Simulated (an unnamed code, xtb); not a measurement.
Breaking the Cd1–H2 bond in CdFH (SMILES [F][CdH]) (multiplicity 1 held, fragments rigid). Energies count from the point at 1.635 Å.
Geometry at that point (charge 0, multiplicity 1):
```csv
atom,x (Å),y (Å),z (Å)
Cd,0.0000,0.0000,-0.2748
H,0.0000,0.0000,-1.9099
F,0.0000,0.0000,1.6778
```

R- and RO- levels are restricted; in cc, def2 and unpolarised 6-31G sets they are followed outwards from rest. U- levels take the lowest unrestricted solution at each point, which mixes spins at long bonds. Active spaces are followed from a long bond inwards. Curves can end on different states.

Cores are frozen in the correlated methods.

Programs: unnamed code; xtb for the GFN methods. Values without a source in brackets are computed. In def2 rows elements past Kr take small-core potentials, without spin–orbit coupling. The GFN methods have no spin term and hold the electronic entropy of 300 K.

| level | energy at R = 5.232 Å (eV) |
|---|---|
| GFN2-xTB | 3.771 |
| U-HF/def2-SVP | 2.228 |
| R-MP2/def2-SVP | ___ |
| U-SCS-MP2/def2-SVP | 3.053 |
| R-CCSD/def2-SVP | 3.498 |
| U-CCSD/def2-SVP | 3.068 |
| SC-NEVPT2 on CASSCF(2,2)/def2-SVP | ___ |
| FIC-MRCISD on CASSCF(2,2)/def2-SVP | 3.031 |
| FIC-MRCISD+Q on CASSCF(2,2)/def2-SVP | 3.099 |

R-CCSD ends too high at this distance (3.498 eV, against 3.099 eV from FIC-MRCISD+Q): this is a failure of coupled cluster on a closed-shell reference as the bond breaks, not the bond's true energy.

Problem. What belongs in the gaps?

Solution. 
- R-MP2/def2-SVP, energy at R = 5.232 Å (eV): 4.510
- SC-NEVPT2 on CASSCF(2,2)/def2-SVP, energy at R = 5.232 Å (eV): 2.964

Doubts at one or more of the structures used: a spin-contaminated determinant (U-HF/def2-SVP, U-SCS-MP2/def2-SVP, U-CCSD/def2-SVP); a restricted determinant that unrestricted orbitals would lower (R-MP2/def2-SVP, R-CCSD/def2-SVP); other coupled-cluster roots lie near (R-CCSD/def2-SVP); T1 above 0.05 (R-CCSD/def2-SVP).
